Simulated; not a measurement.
Basis-set extrapolation for C7H7F, SMILES `FCc1ccccc1` (PBE0-D4/def2-TZVP geometry, frozen core). Multiplicity 1, RHF reference.

```csv
,def2-TZVPP,def2-QZVPP
HF,-368.729597,-368.745137
MP2 correlation,-1.358406,-1.453193
CCSD(T) correlation,-1.454949,not run
```

Energies in hartree. Use E(X) = E(∞) + A·exp(−7.88·√X) for Hartree–Fock and E(X) = E(∞) + B·X^(−2.97) for correlation, with X = 3 and 4, and add CCSD(T) minus MP2 of the smaller set to the MP2 limit.

What is the CCSD(T) energy at the basis-set limit?

HF limit: -368.745137 + (-0.015540) × 0.13774 = -368.74728. MP2 limit: -1.453193 + (-0.094787) × 0.74074 = -1.52341. Higher-order term: -1.454949 − (-1.358406) = -0.09654. Total: -370.36723 hartree, 4.97 eV below CCSD(T)/def2-TZVPP.

Wall-clock time of a run on this molecule: PBE0-D4/def2-TZVP vibrational analysis, 10 min. It ran on 4 threads of Arm Neoverse V1. Shared host; development build.
